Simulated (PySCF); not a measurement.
Isomers of C3H7FOSi.

All values: CAM-B3LYP/def2-SVPD (PySCF) at PBE0-D3(BJ)/def2-SVP geometries, gas phase, one conformer each. Core orbitals are frozen in the response; Δα² is half the sum of the squared differences of the principal polarisabilities.

(1) Rank by dipole moment, highest first.
A. `[F:1][CH2:2]/[CH:3]=[CH:4]/[O:5][SiH3:6]` with F1–C2–C3–C4 113°, C3–C4–O5–Si6 0°
B. `[CH3:1]/[C:2]([F:3])=[CH:4]\[O:5][SiH3:6]` with C2–C4–O5–Si6 -155°
C. `[F:1][Si@H:2]1[CH2:3][CH2:4][CH2:5][O:6]1` with F1–Si2–C3–C4 130°, Si2–C3–C4–C5 -32°, C3–C4–C5–O6 41°, C4–C5–O6–Si2 -30°
D. `[CH3:1][O:2][C@@H:3]1[SiH2:4][C@@H:5]1[F:6]` with C1–O2–C3–Si4 151°
E. `[F:1][C@@H:2]1[CH2:3][C@H:4]1[O:5][SiH3:6]` with C3–C4–O5–Si6 152°

(2) Rank by vertical ionisation energy (ΔSCF), lowest first.
A. `[CH3:1]/[C:2]([F:3])=[CH:4]/[O:5][SiH3:6]` with C2–C4–O5–Si6 -1°
B. `[F:1][Si@H:2]1[CH2:3][CH2:4][CH2:5][O:6]1` with F1–Si2–C3–C4 130°, Si2–C3–C4–C5 -32°, C3–C4–C5–O6 41°, C4–C5–O6–Si2 -30°
C. `[CH3:1][O:2][C@@H:3]1[SiH2:4][C@H:5]1[F:6]` with C1–O2–C3–Si4 158°
D. `[CH2:1]=[C:2]([CH2:3][F:4])[SiH2:5][OH:6]` with C1–C2–C3–F4 -146°, C1–C2–Si5–O6 118°, C2–Si5–O6–H 41°
E. `[CH3:1][O:2][C@@H:3]1[SiH2:4][C@@H:5]1[F:6]` with C1–O2–C3–Si4 151°
F. `[F:1][C@@H:2]1[CH2:3][C@H:4]1[O:5][SiH3:6]` with C3–C4–O5–Si6 152°

(3) Rank by polarisability anisotropy Δα, highest first.
A. `[F:1][C@@H:2]1[CH2:3][CH2:4][O:5][SiH2:6]1` with F1–C2–C3–C4 -77°, C2–C3–C4–O5 -43°, C3–C4–O5–Si6 27°, C4–O5–Si6–C2 -3°
B. `[F:1][C@@H:2]1[CH2:3][C@H:4]1[O:5][SiH3:6]` with C3–C4–O5–Si6 152°
C. `[CH3:1][O:2][C@@H:3]1[SiH2:4][C@H:5]1[F:6]` with C1–O2–C3–Si4 158°
D. `[CH2:1]=[C:2]([CH2:3][F:4])[SiH2:5][OH:6]` with C1–C2–C3–F4 -146°, C1–C2–Si5–O6 118°, C2–Si5–O6–H 41°
E. `[F:1][CH2:2]/[CH:3]=[CH:4]/[O:5][SiH3:6]` with F1–C2–C3–C4 113°, C3–C4–O5–Si6 0°
F. `[CH3:1]/[C:2]([F:3])=[CH:4]\[O:5][SiH3:6]` with C2–C4–O5–Si6 -155°

Answers

(1) C (2.85 D), A (2.04 D), D (1.86 D), B (1.55 D), E (0.85 D).

(2) A (8.76 eV), E (9.10 eV), C (9.31 eV), F (9.99 eV), D (10.28 eV), B (10.63 eV).

(3) F (4.76 Å³), E (4.29 Å³), C (3.78 Å³), D (3.01 Å³), B (2.14 Å³), A (1.70 Å³).

All values together:

| SMILES | μ (D) | HOMO (eV) | LUMO (eV) | α (Å³) | Δα (Å³) | ΔSCF removal energy (eV) |
| --- | --- | --- | --- | --- | --- | --- |
| CO[C@@H]1[SiH2][C@H]1F | 0.76 | -8.51 | 0.78 | 10.39 | 3.78 | 9.31 |
| F[Si@H]1CCCO1 | 2.85 | -9.76 | 1.19 | 8.90 | 1.69 | 10.63 |
| FC/C=C/O[SiH3] | 2.04 | -8.58 | 0.91 | 10.31 | 4.29 | 9.40 |
| C/C(F)=C\O[SiH3] | 1.55 | -7.85 | 0.85 | 10.45 | 4.76 | 8.70 |
| CO[C@@H]1[SiH2][C@@H]1F | 1.86 | -8.28 | 0.86 | 10.34 | 3.75 | 9.10 |
| F[C@@H]1CCO[SiH2]1 | 1.89 | -9.44 | 1.10 | 9.35 | 1.70 | 10.30 |
| C/C(F)=C/O[SiH3] | 1.45 | -7.91 | 1.06 | 10.24 | 4.21 | 8.76 |
| F[C@@H]1C[C@H]1O[SiH3] | 0.85 | -9.16 | 1.05 | 9.64 | 2.14 | 9.99 |
| C=C(CF)[SiH2]O | 2.97 | -9.46 | 0.20 | 10.03 | 3.01 | 10.28 |

Conformers: `[CH3:1][O:2][C@@H:3]1[SiH2:4][C@H:5]1[F:6]` with C1–O2–C3–Si4 158°; `[F:1][Si@H:2]1[CH2:3][CH2:4][CH2:5][O:6]1` with F1–Si2–C3–C4 130°, Si2–C3–C4–C5 -32°, C3–C4–C5–O6 41°, C4–C5–O6–Si2 -30°; `[F:1][CH2:2]/[CH:3]=[CH:4]/[O:5][SiH3:6]` with F1–C2–C3–C4 113°, C3–C4–O5–Si6 0°; `[CH3:1]/[C:2]([F:3])=[CH:4]\[O:5][SiH3:6]` with C2–C4–O5–Si6 -155°; `[CH3:1][O:2][C@@H:3]1[SiH2:4][C@@H:5]1[F:6]` with C1–O2–C3–Si4 151°; `[F:1][C@@H:2]1[CH2:3][CH2:4][O:5][SiH2:6]1` with F1–C2–C3–C4 -77°, C2–C3–C4–O5 -43°, C3–C4–O5–Si6 27°, C4–O5–Si6–C2 -3°; `[CH3:1]/[C:2]([F:3])=[CH:4]/[O:5][SiH3:6]` with C2–C4–O5–Si6 -1°; `[F:1][C@@H:2]1[CH2:3][C@H:4]1[O:5][SiH3:6]` with C3–C4–O5–Si6 152°; `[CH2:1]=[C:2]([CH2:3][F:4])[SiH2:5][OH:6]` with C1–C2–C3–F4 -146°, C1–C2–Si5–O6 118°, C2–Si5–O6–H 41°.

**Question.** By how much does the ΔSCF value exceed −ε(HOMO) over the species that have both?

**Answer.** By 0.80 to 0.87 eV, 0.84 eV on average, over 9 species.

Time and hardware: 9 timed runs behind this (TDDFT CAM-B3LYP/def2-SVPD; inputs of 13 atoms) took 47 s to 2.8 min of wall time each (median 1.7 min), on one thread of various Arm Neoverse processors. The hosts were shared with other jobs.
